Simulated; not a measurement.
Task: These are the eigenvalues of the occupied orbitals of an atom or ion with whole-number occupations (eV). Method: Dirac Kohn-Sham, BLYP, spin-unpolarised, spherical densities, finite nucleus; Fermi nuclear charge, rms radius of each element as measured or else 0.836 A^(1/3) + 0.57 fm; computed with a radial shooting solver on a logarithmic mesh with Libxc functionals.

1s1/2: -158085.2
2s1/2: -39366.98
2p1/2: -38825.31
2p3/2: -32297.58

Which element is it, and in what charge state? The configuration may be excited. Open shells, if any, fill j = l - 1/2 first.

Result: Z = 101, mendelevium, charge +94: Md94+ in [He] 2s2 2p3. The list shows which subshells hold electrons but not how many an open one holds; the 1s level, -5809.5 hartree, gives Z - s = 107.8 by -(Z - s)^2/2, which with screening and relativity narrows Z to a few neighbours, and the depths of the outer levels then fix element, charge and occupations together.

Time and hardware: the run behind this took 0.03 s on one thread (processor not recorded).
